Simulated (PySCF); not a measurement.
Species: C₅H₇BO₂.
Atom-mapped SMILES: `[OH:1][B:2]([OH:3])[C:4]1=[CH:5][CH:6]=[CH:7][CH2:8]1` (hydrogens: H9 on O1; H10 on O3; H11 on C5; H12 on C6; H13 on C7; H14, H15 on C8)

Computed with PySCF at PBE0/pcSseg-1 and B3LYP/def2-SVPD, non-relativistic, on one gas-phase PBE0-D3(BJ)/def2-SVP geometry that isn't relaxed in the solvent. The solvent is an IEF-PCM continuum (cavity from Bondi-type radii × 1.2). Specific hydrogen bonds and non-electrostatic terms are outside this model.

Gas phase at PBE0/pcSseg-1: HOMO -6.54 eV, LUMO -1.10 eV, dipole 0.99 D.

Problem. What does the continuum do to the energy, the frontier levels and the dipole at PBE0/pcSseg-1 in benzene and tetrahydrofuran?

Solution. 
```
        solvent      ε  E(solvent) − E(gas) (kJ/mol)  polarisation term (kJ/mol)  distortion of the solute (kJ/mol)  HOMO (eV)  LUMO (eV)  dipole (D)
        benzene  2.271                        -14.35                      -14.87                               0.52      -6.52      -1.08        1.13
tetrahydrofuran  7.426                        -26.65                      -28.54                               1.89      -6.54      -1.09        1.28
```

The polarisation term is half the interaction of the solute with the surface charges that it induces; the rest is the cost of distorting the solute's density. The sum is the electrostatic part of solvation alone. From benzene to tetrahydrofuran the lowering changes by a factor 1.86, Onsager's factor (ε − 1)/(2ε + 1) by 1.77 and ε itself by 3.3.

Problem. Which ESP-fitted charges (PBE0/pcSseg-1) respond most in benzene (means over atoms taken as equivalent)?

Solution. 
```
 atoms                      environment  gas (e)  solvent (e)  change
 O1/O3               boron-bound oxygen   -0.714       -0.734  -0.020
    C4  fully substituted alkene carbon   -0.132       -0.151  -0.019
    B2           three-coordinate boron   +0.608       +0.623  +0.015
    C6                 alkene CH carbon   -0.037       -0.052  -0.015
H9/H10                hydroxyl hydrogen   +0.449       +0.464  +0.015
   H11                 vinylic hydrogen   +0.170       +0.179  +0.009
   H12                 vinylic hydrogen   +0.129       +0.137  +0.008
   H13                 vinylic hydrogen   +0.162       +0.167  +0.005
```

Problem. How do the nuclear quadrupole coupling constants eQVzz/h respond in benzene?

Solution. 
| nucleus | Q (barn) | gas (MHz) | solvent (MHz) | η gas | η solvent |
| --- | --- | --- | --- | --- | --- |
| 17O at O1 | -0.0256 | -8.38 | -8.17 | 0.31 | 0.31 |
| 11B at B2 | 0.04059 | 3.19 | 3.19 | 0.35 | 0.36 |
| 17O at O3 | -0.0256 | -8.30 | -8.11 | 0.22 | 0.23 |

Gas phase at B3LYP/def2-SVPD: HOMO -6.35 eV, LUMO -1.37 eV, dipole 1.05 D.

Problem. What does the continuum do to the energy, the frontier levels and the dipole at B3LYP/def2-SVPD in benzene?

Solution. 
| solvent | ε | E(solvent) − E(gas) (kJ/mol) | polarisation term (kJ/mol) | distortion of the solute (kJ/mol) | HOMO (eV) | LUMO (eV) | dipole (D) |
| --- | --- | --- | --- | --- | --- | --- | --- |
| benzene | 2.271 | -13.27 | -13.86 | 0.59 | -6.31 | -1.32 | 1.21 |

Problem. How does the static polarisability (B3LYP/def2-SVPD, frozen core, with the continuum's full static response) change?

Solution. 
| medium | isotropic (au) | principal values (au) | ⟨r²⟩ of the electrons (bohr²) |
| --- | --- | --- | --- |
| gas | 79.9 | 52.5, 85.3, 101.9 | 1034.7 |
| benzene | 91.6 | 59.5, 99.1, 116.2 | 1034.4 |

The isotropic value in benzene is 1.15 times the gas-phase one; no cavity-field correction is applied. ⟨r²⟩ is taken about the centre of nuclear charge.

Shape of the structure used: `[OH:1][B:2]([OH:3])[C:4]1=[CH:5][CH:6]=[CH:7][CH2:8]1`: O1–B2–C4–C5 -4°, H–O1–B2–O3 179°, H–O3–B2–O1 0°.

Wall times with 15 atoms in the input: PBE0/pcSseg-1 NMR shielding (3 runs), 39 to 42 s each; TDDFT B3LYP/def2-SVPD (2 runs), 62 s to 4.3 min each. They ran on one thread of Arm Neoverse N1. The times give a sense of scale, and aren't a controlled comparison. The hosts were shared, so the times are rough.
